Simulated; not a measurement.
At41+, 44 electrons, occupied as [Kr] 4d8 (the NIST ground configuration).

Method: non-relativistic Kohn-Sham, LDA (Slater exchange, Perdew-Wang correlation), spin-unpolarised, spherical densities, point nucleus; relativity is left out, which matters for an element this heavy; computed with a radial shooting solver on a logarithmic mesh with Libxc functionals.

Energy parts (eV):
part                       energy
total                  -550297.70
kinetic                 550184.74
electron-nucleus      -1223040.72
Hartree                 130720.45
exchange-correlation     -8162.16

Orbitals (lengths in bohr, moments of r in powers of bohr):
orbital  occ.  eigenvalue (eV)      <r^2>       <r^4>      <r>
1s          2        -86898.80  0.0004237   4.521e-07  0.01781
2s          2        -16276.50   0.006549  0.00007171  0.07477
2p          6        -15764.70   0.004818  0.00004466  0.06311
3s          2        -5277.269    0.03919    0.002260   0.1856
3p          6        -5036.582    0.03585    0.001968   0.1763
3d         10        -4589.231    0.02729    0.001270   0.1533
4s          2        -2358.632     0.1555     0.03344   0.3724
4p          6        -2250.209     0.1536     0.03313   0.3688
4d          8        -2054.579     0.1458     0.03104   0.3572

The highest occupied level is 4d at -2054.6 eV. The density falls to 0.001 e/bohr^3 at r = 1.00 bohr. The electron density at the nucleus is 4.415e+05 e/bohr^3.

Run time: the calculation behind this took 0.09 s on one thread (processor not recorded).
